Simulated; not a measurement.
RhCl porphine (C₂₀H₁₂ClN₄Rh) was relaxed with r2SCAN-D4 (def2-SVP) in these states: neutral singlet, neutral triplet. The geometries follow in no particular order.

In the def2 sets Rh takes a core potential; there is no spin–orbit coupling. Single mean-field runs in def2-SVP are fitted with def2-universal-jkfit.

A:

```xyz
38

C     0.0708    4.1316   -1.0744
C    -1.2795    3.9044   -1.1610
C    -1.4951    2.5234   -0.8348
C    -2.7449    1.9117   -0.7696
C    -2.9804    0.5805   -0.4445
C    -4.2819   -0.0499   -0.4357
C    -4.0812   -1.3622   -0.1217
C    -2.6571   -1.5341    0.0617
C    -2.0331   -2.7439    0.3449
C    -0.6599   -2.9396    0.4726
C    -0.0407   -4.1979    0.7780
C     1.3096   -3.9708    0.8642
C     1.5178   -2.5734    0.6116
C     2.7570   -1.9384    0.6506
C     2.9827   -0.5856    0.4220
C     4.2842    0.0447    0.4128
C     4.0835    1.3572    0.0990
C     2.6594    1.5291   -0.0838
C     2.0451    2.7175   -0.4630
C     0.6825    2.8897   -0.6954
N    -0.2857    1.9154   -0.5701
N     2.0142    0.3389    0.1293
N     0.3073   -1.9629    0.3578
N    -2.0143   -0.3387   -0.1282
H     0.6120    5.0632   -1.2394
H    -2.0699    4.6120   -1.4113
H    -3.6133    2.5322   -1.0027
H    -5.2186    0.4613   -0.6570
H    -4.8178   -2.1602   -0.0296
H    -2.6726   -3.6207    0.4703
H    -0.5797   -5.1343    0.9213
H     2.1023   -4.6833    1.0925
H     3.6266   -2.5614    0.8723
H     5.2232   -0.4714    0.6118
H     4.8223    2.1502   -0.0150
H     2.6857    3.5918   -0.5995
Rh   -0.0107    0.0236    0.1056
Cl   -0.2497    0.5500    2.4583
```

B:

```xyz
38

C     3.506    0.478   -2.421
C     4.072   -0.131   -1.338
C     3.015   -0.347   -0.380
C     3.178   -0.961    0.857
C     2.177   -1.178    1.797
C     2.372   -1.816    3.075
C     1.153   -1.856    3.690
C     0.210   -1.241    2.787
C    -1.151   -1.100    3.038
C    -2.077   -0.508    2.186
C    -3.485   -0.370    2.471
C    -4.050    0.241    1.388
C    -2.989    0.477    0.439
C    -3.157    1.068   -0.808
C    -2.151    1.307   -1.737
C    -2.351    1.924   -3.026
C    -1.132    1.962   -3.641
C    -0.185    1.368   -2.729
C     1.171    1.203   -2.991
C     2.103    0.637   -2.128
N     1.830    0.147   -0.872
N    -0.822    0.996   -1.569
N    -1.794    0.033    0.955
N     0.858   -0.816    1.651
H     3.984    0.801   -3.346
H     5.113   -0.416   -1.184
H     4.183   -1.307    1.112
H     3.331   -2.183    3.443
H     0.898   -2.261    4.668
H    -1.525   -1.490    3.988
H    -3.965   -0.703    3.391
H    -5.093    0.516    1.230
H    -4.171    1.368   -1.083
H    -3.312    2.280   -3.398
H    -0.879    2.356   -4.625
H     1.536    1.546   -3.962
Rh    0.000    0.002    0.001
Cl   -0.403   -2.026   -0.931
```

Question: Judge from the bond lengths which geometry belongs to which state (an estimate).

Answer: A is the neutral triplet (Rh37–Cl38 2.423 Å, N24–Rh37 2.049 Å, N22–Rh37 2.049 Å); B is the neutral singlet (Rh37–Cl38 2.268 Å, N24–Rh37 2.032 Å, N22–Rh37 2.032 Å).

The restricted singlet is unstable towards broken spin symmetry in Hartree–Fock (as tested in another run); at r2SCAN-D4/def2-SVP this wasn't settled. At PBE0-D4/def2-TZVP a singlet lies 0.94 eV below the neutral triplet.

Of two timed runs behind this (r2SCAN-D4/def2-SVP relaxation; inputs of 38 atoms), the shorter took 48 s of wall time and the longer 71 s, on one NVIDIA H100 GPU, with 2 threads of AMD EPYC 7R13. Launch command: `dft run in.yaml --threads 2 --pin off --events-out ev --progress --plain --max-ram 22528MiB --backend cuda --devices 0, --max-vram 18GiB`. The hosts and some GPUs were shared with other jobs. The program was a development build.
